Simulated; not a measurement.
Minus the highest occupied eigenvalue as an estimate of the ionisation energy, Fr40+ to Fr59+. The LB94 potential has the -1/r tail that LDA and GGA lack but no energy functional. Calculated with a radial shooting solver on a logarithmic mesh with Libxc functionals: non-relativistic Kohn-Sham, LB94 model potential, spin-polarised, spherical densities, point nucleus; open shells are filled with parallel spins first (spin-orbit coupling, left out, can overturn this in heavy ions); relativity is left out, which matters for an element this heavy.

species      configuration     HOMO  -e(HOMO) (eV)  <r> (bohr)  IE, NIST (eV)       kind
Fr40+        [Kr] 4d10 4f1    4f up         1797.4       0.324           1810     theory
Fr41+            [Kr] 4d10       4d         2125.8       0.351           2119     theory
Fr42+             [Kr] 4d9  4d down         2190.2       0.348           2182     theory
Fr43+             [Kr] 4d8  4d down         2255.1       0.346           2247     theory
Fr44+             [Kr] 4d7  4d down         2320.6       0.344           2317     theory
Fr45+             [Kr] 4d6  4d down         2386.6       0.341           2384     theory
Fr46+             [Kr] 4d5    4d up         2463.3       0.340           2450     theory
Fr47+             [Kr] 4d4    4d up         2530.8       0.338           2564     theory
Fr48+             [Kr] 4d3    4d up         2598.8       0.336           2631     theory
Fr49+             [Kr] 4d2    4d up         2667.4       0.334           2706     theory
Fr50+             [Kr] 4d1    4d up         2736.4       0.331           2774     theory
Fr51+                 [Kr]       4p         2997.9       0.344           3049     theory
Fr52+    [Ar] 3d10 4s2 4p5  4p down         3065.2       0.342           3115     theory
Fr53+    [Ar] 3d10 4s2 4p4  4p down         3133.0       0.340           3190     theory
Fr54+    [Ar] 3d10 4s2 4p3    4p up         3207.7       0.339           3257     theory
Fr55+    [Ar] 3d10 4s2 4p2    4p up         3276.3       0.338           3556     theory
Fr56+    [Ar] 3d10 4s2 4p1    4p up         3345.4       0.336           3635     theory
Fr57+        [Ar] 3d10 4s2       4s         3520.3       0.340           3828     theory
Fr58+        [Ar] 3d10 4s1    4s up         3591.1       0.338           3907  semi-emp.
Fr59+            [Ar] 3d10       3d         6363.9       0.146           6365     theory

Reference values: NIST Atomic Spectra Database (exp. = measured, semi-emp. = semi-empirical, theory = theoretical value adopted there). Relativity is left out here, which matters for elements this heavy. Open shells are spherical and high-spin; term and fine-structure splittings are not resolved. For the highly charged ions the gap to NIST does not measure LB94 alone. Relativity, which these runs lack, binds the s electron of Fr58+ more strongly by about 180 eV (Dirac minus Schroedinger energy of a one-electron ion with the same level; inner penetration adds to it), while NIST minus -e(HOMO) is 315.93 eV. Steps in the NIST column where removal passes from j = l + 1/2 to j = l - 1/2 have no counterpart in these runs.

Run times: 20 timed runs behind this took 0.14 to 0.27 s of wall time each (median 0.18 s), on one thread (processor not recorded).
